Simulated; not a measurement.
Reactions of `FC(F)C(Cl)I`.

Computed with an electronic-structure code on PBE0-D4/def2-TZVP structures; ΔE is electronic, products minus reactants. CCSD(T)/CBS adds triple-zeta CCSD(T) − MP2 to the extrapolated MP2 energy (def2 sets, frozen cores). This one scheme is used for every species, atoms too. Functionals use def2-TZVPP. Open shells (•) are unrestricted, without spin–orbit coupling. Spin–orbit coupling would lower the free atoms: a little for C, Cl, F; strongly for I. Elements past krypton have def2 core potentials. Bonds to I are less sure, by a few kJ/mol each and by 10 to 20 or more in all where they break to atoms, as the def2 sets lack core-valence functions. One conformer a species, not always the lowest.

| reaction | CCSD(T)/CBS(def2) (kJ/mol) |
| --- | --- |
| `FC(F)C(Cl)I` → `Cl[CH]I`• + `F[CH]F`• | 389 |
| `FC(F)C(Cl)I` + HCl → `FC(F)C(Cl)Cl` + HI | 20 |
| `FC(F)C(Cl)I` + H–F → trifluoromethane + `ClCI` | ? |
| `FC(F)C(Cl)I` → `F[C]F` + `ClCI` | 246 |
| `FC(F)C(Cl)I` + `OC(F)(F)F` → `FC(F)OC(F)(F)F` + `ClCI` | ? |
| `FC(F)C(Cl)I` → 2 C• + Cl• + 2 F• + 2 H• + I• | 2789 |
| `FC(F)C(Cl)I` + H₂ → `ClCI` + difluoromethane | -45 |
| `FC(F)C(Cl)I` + H₂O → `OC(Cl)I` + difluoromethane | 45 |

(1) Fill in the missing values. (Estimate.)

Largest T1 diagnostic: 0.017, for `F[C]F`.

Answers

(1) Computed: `FC(F)C(Cl)I` + H–F → trifluoromethane + `ClCI`: +1.6 kJ/mol; `FC(F)C(Cl)I` + `OC(F)(F)F` → `FC(F)OC(F)(F)F` + `ClCI`: +26.0 kJ/mol.

Wall times of runs on species here (2 to 9 atoms): PBE0-D4/def2-TZVPP single point (16 runs), 0.05 to 8 s each; PBE0-D4/def2-TZVP vibrational analysis (15 runs), 0.15 s to 3.1 min each. They ran on 2 to 4 threads of various AMD EPYC and Arm Neoverse processors (where recorded). Some hosts were shared with other jobs. The program was a development build.
